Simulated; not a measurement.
Someone meant to run B3LYP/def2-SVP on C₄H₃S (SMILES [c-]1ccsc1), charge -1, singlet, at a GFN2-xTB geometry (a gas-phase anion, which may not be bound at this level).

The program was given this input:
Input:
```yaml
crystal:
  periodic: [false, false, false]
  atoms:
    - {symbol: S, position_ang: [-0.00537468, -0.04815724, 1.21841919]}
    - {symbol: C, position_ang: [0.01986202, 1.30772605, -0.16320033]}
    - {symbol: C, position_ang: [-0.01696070, -1.17565525, -0.08708173]}
    - {symbol: C, position_ang: [0.01720962, 0.81295480, -1.37105401]}
    - {symbol: C, position_ang: [-0.00405720, -0.62093181, -1.32562868]}
    - {symbol: H, position_ang: [0.03299419, 2.30566269, 0.24093354]}
    - {symbol: H, position_ang: [-0.03341327, -2.22952851, 0.16092592]}
    - {symbol: H, position_ang: [-0.00581255, -0.80970658, -1.59237346]}
basis:
  gaussian:
    orbitals: def2-SVP
hamiltonian:
  xc: b3lyp
total_charge: -1
```

It wrote (shortened):

```
Functional definition: B3LYP
1011 factors; their error is unknown
mean field evaluation 1: about -14922.6895 eV, gradient 9.3e1 eV
mean field evaluation 2: about -14769.0911 eV, gradient 2.3e2 eV
mean field evaluation 4: about -14941.9016 eV, gradient 3.4e1 eV
mean field evaluation 8: about -14944.9332 eV, gradient 9.6e-2 eV
mean field evaluation 16: about -14944.9723 eV, gradient 4.2e-5 eV
mean field -14944.97226784 eV, -549.2176007769 hartree, gradient 4.2e-5 eV, S^2 0.000000; 0 other end points of the search recorded, 0 dependent functions left out
reference -14944.97247125 eV, -549.2176082524 hartree; 22, 22 occupied and 67, 67 virtual orbitals, 1011 factors
Total energy: -14944.97247125 eV, -549.2176082524 hartree
```

Task: What went wrong, and how is it mended?

Result: Two atoms were placed far too close. The run ends without an error, but with the wrong result: -549.21761 Eh against -552.12632 Eh for the correct input (2.91 Eh). Mend: move them back to a bonding distance.
Input:
```diff
-    - {symbol: H, position_ang: [-0.00581255, -0.80970658, -1.59237346]}
+    - {symbol: H, position_ang: [-0.00990838, -1.25018105, -2.21477794]}
 basis:
```
